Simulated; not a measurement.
Problem. The mean radii <r> (bohr) of the occupied orbitals of an atom or ion are listed with their occupations. All-electron calculation, non-relativistic Kohn-Sham, PBE, spin-polarised, spherical densities, point nucleus. Program: a radial shooting solver on a logarithmic mesh with Libxc functionals.

orbital  occ.      <r>
1s up       1  0.01801
1s down     1  0.01801
2s up       1  0.07506
2s down     1  0.07502
2p up       3  0.06336
2p down     3  0.06332
3s up       1   0.1784
3s down     1   0.1786
3p up       3   0.1683
3p down     3   0.1685
3d up       2   0.1447

Name the element and its charge. Open shells, if any, are filled with parallel spins first.

Solution. Z = 84, polonium, charge +64: Po64+ in [Ar] 3d2. The 1s radius gives Z: for a bare nucleus <r> = 1.5/Z, 0.01786 bohr for Z = 84, and screening makes it slightly larger (0.01801 here). The occupations add up to 20, and the charge is Z minus that.

Cost: the run behind this needed 0.09 s of wall time on one thread (processor not recorded).
